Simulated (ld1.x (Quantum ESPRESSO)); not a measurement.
Cutoff test, Pu, PAW

* Element: Pu
* Generator: ld1.x (Quantum ESPRESSO) 7.5
* Type: PAW
* Functional: LDA (PZ)
* Relativity: scalar-relativistic
* Frozen core: [Xe] 4f14 5d10
* Valence charge: 16
* Reference configuration: 5f6 6s2 6p6 6d1 7s1 7p0
* Partial waves: 6s (bound): rcut 2.05, rcutus 2.30 bohr; 7s (bound): rcut 2.05, rcutus 2.30 bohr; 6p (bound): rcut 2.35, rcutus 2.95 bohr; 7p (bound, empty): rcut 2.35, rcutus 2.95 bohr; 6d (bound): rcut 4.05, rcutus 4.70 bohr; 6d channel at 1.25 Ry: rcut 4.05, rcutus 4.70 bohr; 5f (bound): rcut 0.90, rcutus 1.05 bohr; 5f channel at 2.75 Ry: rcut 0.90, rcutus 1.05 bohr
* Local potential: all-electron potential smoothed inside 4.40 bohr (lloc = -2)
* Core correction: Bessel-smoothed model core, default radius (core density twice the valence density)
* Augmentation charge: PSQ, inside the norm-conserving radii

The pseudo-atom Hamiltonian at the reference potential is diagonalised in spherical Bessel functions j_l(qr) that vanish at 20 bohr, with q² up to the cutoff. All-electron valence levels (Ry): 6s -3.5812, 7s -0.2855, 6p -1.6200, 7p -0.0754, 6d -0.0928, 5f -0.1213.

Q: How do the lowest levels (Ry) of each channel move with the cutoff, and are there ghosts?

A:

```csv
cutoff (Ry),s #1,s #2,p #1,p #2,d #1,d #2,f #1,f #2,Σ f·Δε (mRy)
8,-3.5696,-0.2557,-1.6178,-0.0594,-0.0928,0.0483,0.0873,0.1980,1319.8
21,-3.5811,-0.2854,-1.6200,-0.0752,-0.0928,0.0483,0.0873,0.1970,1252.8
45,-3.5812,-0.2855,-1.6200,-0.0753,-0.0928,0.0483,0.0871,0.1947,1251.5
90,-3.5812,-0.2855,-1.6200,-0.0753,-0.0928,0.0483,-0.0839,0.0879,225.7
160,-3.5812,-0.2855,-1.6200,-0.0753,-0.0928,0.0483,-0.1207,0.0878,4.9
300,-3.5812,-0.2855,-1.6200,-0.0753,-0.0928,0.0483,-0.1215,0.0878,0.2
400,-3.5812,-0.2855,-1.6200,-0.0753,-0.0928,0.0483,-0.1215,0.0878,0.0
```

Result: no extra level below or beside the all-electron valence levels (s, p, d, f tested); 10 mRy is reached at 120 Ry and 1 mRy at 230 Ry.

Test run stopped at test 1 of 9 (negative rho).

Time and hardware: the calculation behind this took 3.6 s on one thread (processor not recorded).
